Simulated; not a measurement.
Initial-state core-level shifts of the mendelevium ion Md+ when its valence configuration changes from [Rn] 5f13 7s1. Calculated with a radial shooting solver on a logarithmic mesh with Libxc functionals: Dirac Kohn-Sham, PBE, spin-unpolarised, spherical densities, finite nucleus; open shells are shared between the two j in proportion to 2j + 1; Fermi nuclear charge, rms radius 5.89 fm (estimated from 0.836 A^(1/3) + 0.57 fm). Shifts are changes of the shell-averaged eigenvalues in eV (positive: less bound); the change of the density at the nucleus, which sets a Mossbauer isomer shift, is in e/bohr^3, on a base of 1.328e+07.

valence                        4s       4d       6s       6p  density at nucleus
5f13.5 7s0.5               +3.263   +3.262   +2.573   +2.122                -277
5f13 6d1                   +0.737   +0.740   +0.859   +0.791                -350
5f12.5 6d1 7s0.5           -2.548   -2.543   -1.599   -1.194                 -72
5f12.5 6d0.5 7s1           -3.021   -3.017   -2.129   -1.680                +120
5f12 7s2                   -7.321   -7.315   -5.512   -4.484                +688
5f11 7s1 7p2              -18.738  -18.715  -14.574  -12.284                +684
5f12.5 6d0.5 7s0.5 7p0.5   -3.870   -3.866   -2.998   -2.531                 -55
5f13 6d0.5 7s0.5           +0.396   +0.398   +0.458   +0.422                -180
5f11.5 7s1 7p1.5          -13.808  -13.795  -10.905   -9.232                +491

Timing: 10 timed runs behind this needed 0.17 to 0.21 s of wall time each (median 0.2 s), on one thread (processor not recorded).
